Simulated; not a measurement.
Program: an electronic-structure code.

Input:

```yaml
crystal:
  periodic: [false, false, false]
  atoms:
    - { symbol: Sn, position_ang: [-0.9552, -0.4926, -0.2647] }
    - { symbol: Br, position_ang: [1.8375, -1.5486, 0.2495] }
    - { symbol: H, position_ang: [-0.8555, -1.5851, -1.5549] }
    - { symbol: H, position_ang: [-1.2679, -1.0231, 1.317] }
    - { symbol: H, position_ang: [-2.2281, 0.5868, -0.6796] }
    - { symbol: H, position_ang: [1.9616, 0.4225, 0.01] }
    - { symbol: S, position_ang: [0.7926, 1.7593, -0.1988] }
    - { symbol: H, position_ang: [0.715, 1.8808, 1.1214] }
basis:
  gaussian: { orbitals: def2-SVP }
hamiltonian:
  xc: b3lyp
  dispersion: d4
neb:
  order_check: false
  images: 5
  f_tol: 0.05
  max_iterations: 60
  final_atoms:
    - { symbol: Sn, position_ang: [-0.9552, -0.4926, -0.2647] }
    - { symbol: Br, position_ang: [1.8375, -1.5486, 0.2495] }
    - { symbol: H, position_ang: [-0.8555, -1.5851, -1.5549] }
    - { symbol: H, position_ang: [-1.2679, -1.0231, 1.317] }
    - { symbol: H, position_ang: [-2.2281, 0.5868, -0.6796] }
    - { symbol: H, position_ang: [1.9616, 0.4225, 0.01] }
    - { symbol: S, position_ang: [0.7926, 1.7593, -0.1988] }
    - { symbol: H, position_ang: [0.715, 1.8808, 1.1214] }
  initial_path:
    images:
      - { positions_ang: [[-0.9552, -0.4926, -0.2647], [1.8375, -1.5486, 0.2495], [-0.8555, -1.5851, -1.5549], [-1.2679, -1.0231, 1.317], [-2.2281, 0.5868, -0.6796], [1.9616, 0.4225, 0.01], [0.7926, 1.7593, -0.1988], [0.715, 1.8808, 1.1214]] }
      - { positions_ang: [[-0.9552, -0.4926, -0.2647], [1.8375, -1.5486, 0.2495], [-0.8555, -1.5851, -1.5549], [-1.2679, -1.0231, 1.317], [-2.2281, 0.5868, -0.6796], [1.9616, 0.4225, 0.01], [0.7926, 1.7593, -0.1988], [0.715, 1.8808, 1.1214]] }
      - { positions_ang: [[-0.9552, -0.4926, -0.2647], [1.8375, -1.5486, 0.2495], [-0.8555, -1.5851, -1.5549], [-1.2679, -1.0231, 1.317], [-2.2281, 0.5868, -0.6796], [1.9616, 0.4225, 0.01], [0.7926, 1.7593, -0.1988], [0.715, 1.8808, 1.1214]] }
      - { positions_ang: [[-0.9552, -0.4926, -0.2647], [1.8375, -1.5486, 0.2495], [-0.8555, -1.5851, -1.5549], [-1.2679, -1.0231, 1.317], [-2.2281, 0.5868, -0.6796], [1.9616, 0.4225, 0.01], [0.7926, 1.7593, -0.1988], [0.715, 1.8808, 1.1214]] }
      - { positions_ang: [[-0.9552, -0.4926, -0.2647], [1.8375, -1.5486, 0.2495], [-0.8555, -1.5851, -1.5549], [-1.2679, -1.0231, 1.317], [-2.2281, 0.5868, -0.6796], [1.9616, 0.4225, 0.01], [0.7926, 1.7593, -0.1988], [0.715, 1.8808, 1.1214]] }
      - { positions_ang: [[-0.9552, -0.4926, -0.2647], [1.8375, -1.5486, 0.2495], [-0.8555, -1.5851, -1.5549], [-1.2679, -1.0231, 1.317], [-2.2281, 0.5868, -0.6796], [1.9616, 0.4225, 0.01], [0.7926, 1.7593, -0.1988], [0.715, 1.8808, 1.1214]] }
      - { positions_ang: [[-0.9552, -0.4926, -0.2647], [1.8375, -1.5486, 0.2495], [-0.8555, -1.5851, -1.5549], [-1.2679, -1.0231, 1.317], [-2.2281, 0.5868, -0.6796], [1.9616, 0.4225, 0.01], [0.7926, 1.7593, -0.1988], [0.715, 1.8808, 1.1214]] }
```

Command:

```bash
$ dft run input.yaml --threads 2 --pin off --max-ram 3072MiB --backend cpu --events-out ev --progress --plain --runs-dir out
```

Q: What happens?

A: The program refused the input.

```
Error: invalid value for `neb.final_atoms`: is identical to crystal.atoms — the two endpoints must differ for a path to exist
```
